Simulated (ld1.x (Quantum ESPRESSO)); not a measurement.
**Pseudopotential generation for molybdenum (Mo): PAW, PBEsol, scalar-relativistic.**

```
Element                 : Mo
Generator               : ld1.x (Quantum ESPRESSO) 7.5
Type                    : PAW
Functional              : PBEsol
Relativity              : scalar-relativistic
Frozen core             : [Ar] 3d10
Valence charge          : 14
Reference configuration : 4s2 4p6 4d5 5s1 5p0
Partial waves           : 4s (bound): rcut 1.45, rcutus 1.70 bohr; 5s (bound): rcut 1.45, rcutus 1.70 bohr; 4p (bound): rcut 0.35, rcutus 0.50 bohr; 5p (bound, empty): rcut 0.35, rcutus 0.50 bohr; 4d (bound): rcut 1.95, rcutus 2.25 bohr; 4d channel at 0.85 Ry: rcut 1.95, rcutus 2.25 bohr
Local potential         : all-electron potential smoothed inside 0.40 bohr (lloc = -2)
Core correction         : a·sin(br)/r model core, default radius (core density twice the valence density)
Augmentation charge     : PSQ, inside the norm-conserving radii
```

All-electron outer shells of the reference configuration (PBEsol, scalar-relativistic, ld1.x):

```json
{"shell": "3p", "level (eV)": "-378.97", "outermost node (bohr)": "0.17", "outermost maximum (bohr)": "0.38"}
{"shell": "3d", "level (eV)": "-220.99", "outermost node (bohr)": "–", "outermost maximum (bohr)": "0.32"}
{"shell": "4s", "level (eV)": "-64.30", "outermost node (bohr)": "0.51", "outermost maximum (bohr)": "0.99"}
{"shell": "4p", "level (eV)": "-38.46", "outermost node (bohr)": "0.52", "outermost maximum (bohr)": "1.06"}
{"shell": "5s", "level (eV)": "-4.12", "outermost node (bohr)": "1.34", "outermost maximum (bohr)": "2.93"}
{"shell": "4d", "level (eV)": "-3.77", "outermost node (bohr)": "0.53", "outermost maximum (bohr)": "1.38"}
{"shell": "5p", "level (eV)": "-1.01", "outermost node (bohr)": "1.54", "outermost maximum (bohr)": "4.05"}
```

Problem. Does this generation succeed?

Solution. No. ld1.x (Quantum ESPRESSO) 7.5 stopped with "compute_chi: chi too large beyond r_c": the function χ = (ε − T − V_loc)φ does not vanish beyond the cutoff radius. The 4p radius of 0.50 bohr lies inside the outermost node of the all-electron wave at 0.52 bohr.

Timing: the calculation behind this lasted 0.12 s of wall time on one thread (processor not recorded).
